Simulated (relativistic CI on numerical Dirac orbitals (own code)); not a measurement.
# Lv68+: sensitivity of the levels to the model

Base calculation: Dirac-Coulomb-Breit CI, orbitals from a KLI potential per configuration, a model potential for QED, unscaled Slater integrals.

Configuration list (outside the closed core [Ar] 3d10): 4s2 4p6 4d10 4f2, 4s2 4p6 4d9 4f3, 4s2 4p6 4d10 4f 5s, 4s2 4p5 4d10 4f3, 4s2 4p6 4d10 5s2, 4s2 4p6 4d10 4f 5p, 4s2 4p6 4d9 4f2 5s, 4s 4p6 4d10 4f3, 4s2 4p6 4d10 5s 5p, 4s2 4p6 4d10 4f 5d, 4s2 4p6 4d9 4f2 5p, 4s2 4p6 4d10 4f 5f, 4s2 4p6 4d10 4f 5g, 4s2 4p6 4d10 5p 5d, 4s2 4p5 4d10 4f2 5s, 4s2 4p6 4d10 4f 6s, 4s2 4p6 4d10 4f 6p, 4s2 4p6 4d10 4f 6d, 4s2 4p6 4d10 4f 6g, 4s 4p6 4d10 4f 5s2, 4s2 4p6 4d10 4f 7s, 4s2 4p6 4d10 5s 5d, 4s2 4p6 4d9 5s2 5d, 4s2 4p6 4d10 5p2, 4s2 4p6 4d9 5s 5p2, 4s2 4p6 4d10 5d2, 4s2 4p6 4d9 5s 5d2. Double excitations out of closed p, d and f shells are left out; levels of such configurations are missing from the list, as are those of other unlisted configurations, and high levels can miss mixing partners.

Variants: (1) P86 correlation estimate; (2) configuration mixing switched off; (3) non-relativistic limit. Shifts of the energy above 4s2 4p6 4d10 4f2 3H_4, in eV, for the lowest level and the first level of each name with at least 55 % of one term (blank where a level changes its place among those of its configuration and J or its character, or is not in the variant):

```tsv
Level	Base	Δ(1)	Δ(2)	Δ(3)
4s2 4p6 4d10 4f2 3H_4	0.000	0.000	0.000	0.000
4s2 4p6 4d10 4f2 3F_2	7.256	0.000	+0.257	-3.637
4s2 4p6 4d10 4f2 3P_0	26.112	0.000	+0.448	-9.027
4s2 4p6 4d10 4f2 3H_5	54.393	0.000	+0.001	-54.393
4s2 4p6 4d10 4f2 3F_3	58.542	0.000	+0.149	-54.923
4s2 4p6 4d10 4f2 1I_6	66.902	0.000	+0.211	
4s2 4p6 4d10 4f2 3P_1	72.751	0.000	+0.513	-55.667
4s2 4p6 4d10 4f2 3H_6	112.738	0.000	+0.063	
4s2 4p6 4d10 4f2 3F_4	114.135	0.000	+0.073	
4s2 4p6 4d10 4f2 1S_0	142.771	0.000	+0.321	-102.181
4s2 4p6 4d9 4f3 5G°_2	417.378	+0.244	-0.148	-22.599
```

At this charge energies of transitions that change n are usually good to better than 1 %, and those within a shell (Δn = 0) to a few per cent.

Ionisation energy from the two ground configurations alone: base 4765.46 eV; P86 correlation estimate 4770.1 eV.

LS names give the leading component of a level, which can be under half, so a name can repeat, a term be missing and a line seem to break the LS rules.

Time and hardware: 4 timed runs behind this needed 1.7 to 3.7 s of wall time each, on one thread of Arm Neoverse V1. The hosts were shared with other jobs.
